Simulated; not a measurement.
Ideal-gas functions of `Cl[SiH]1[SiH2]S1` at 800 K and 1 bar, from a frequency run at PBE0-D4/def2-TZVP.

Molar mass 126.72 g/mol, point group C1 (symmetry number 1), electronic degeneracy 1, moments of inertia 100.66, 308.725, 358.691 u Å². Harmonic wavenumbers (cm⁻¹, unscaled): 138, 171, 374, 431, 486, 525, 584, 591, 638, 711, 790, 940, 2236, 2254, 2264.

Use S(trans) = R[1.5 ln M + 2.5 ln T − 1.1517]; rotational temperatures θ = 24.2544 K / I; S(rot) = R[ln(√π/σ · √(T³/θAθBθC)) + 1.5]; for each mode x = 1.438777 ν̃/T, S = R[x/(eˣ − 1) − ln(1 − e⁻ˣ)] and H = RT x/(eˣ − 1); 1 cm⁻¹ = 0.0119627 kJ/mol; R = 8.31446 J/(mol·K).

By hand: the entropy, in J/(mol·K).

Translation 189.8. Rotation: θ = 0.241, 0.0786, 0.0676 K, giving 128.3. Vibration, mode by mode: 19.92, 18.15, 11.77, 10.64, 9.69, 9.09, 8.28, 8.19, 7.61, 6.81, 6.06, 4.87, 0.76, 0.74, 0.73, in all 123.3. Electronic 0.0. Sum 441.4 J/(mol·K).

By hand: H − E and G − E in kJ/mol, counted from the electronic energy.

Zero-point energy ½ × 13133 × 0.0119627 = 78.6; thermal vibration 50.1; translation, rotation and pV give 4 RT = 26.6. H − E = 155.3 kJ/mol, and G − E = 155.3 − 800 × 441.4/1000 = -197.8 kJ/mol.

Vibration gives 28 % of the entropy, 19.9 J/(mol·K) of it from the mode under 150 cm⁻¹: soft modes count most, and the harmonic formula is weakest for them. The sum counts one conformer and one mirror image; others add a mixing term.

Wall-clock times of runs on this molecule (7 atoms): PBE0-D4/def2-TZVP relaxation, 36 s; PBE0-D4/def2-TZVP vibrational analysis, 3.6 min. They ran on 2 threads of Arm Neoverse N1. The hosts were shared with other jobs. The program was a development build.
